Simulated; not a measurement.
Reactions of C₂H₇NO₂ (`COC(N)O`).

Isolated molecules relaxed with PBE0-D4/def2-TZVP; ΔE leaves out vibrations. CBS: MP2 limit from def2 TZ/QZ plus the TZ coupled-cluster correction, frozen cores. This one scheme is used for every species. DFT in def2-TZVPP. For Se outer-core shells are correlated without core-valence functions, which leaves a few kJ/mol of doubt a bond. Scalar relativity is left out up to krypton. Each species was taken in one conformer, which may not be the lowest.

```csv
reaction,r2SCAN-D4 (kJ/mol),ωB97X-V (kJ/mol)
`COC(N)O` + `F[SiH]([SiH3])[SiH3]` → `C[SiH2][SiH](F)[SiH3]` + `NC(O)O`,-86,-81
`COC(N)O` + H₂S → `COC(O)S` + NH₃,19,23
`COC(N)O` + `N[Si](Cl)(Cl)Cl` → `CN[Si](Cl)(Cl)Cl` + `NC(O)O`,-8,-9
`COC(N)O` + `B[SeH]` → `B[Se]C(N)O` + CH₃OH,18,26
```

Question: Give the CCSD(T)/CBS values in the same order. (Best estimate.)

Answer: Computed: -87, 18, -12, 16 kJ/mol.

Largest T1 diagnostic: 0.013, for `B[Se]C(N)O`.

Wall times of runs on species here: PBE0-D4/def2-TZVP vibrational analysis (8 runs), 2.9 s to 2 min each. They ran on 2 to 8 threads of AMD EPYC 7R13 or Arm Neoverse V2 (where recorded). Some shared hosts; development build.
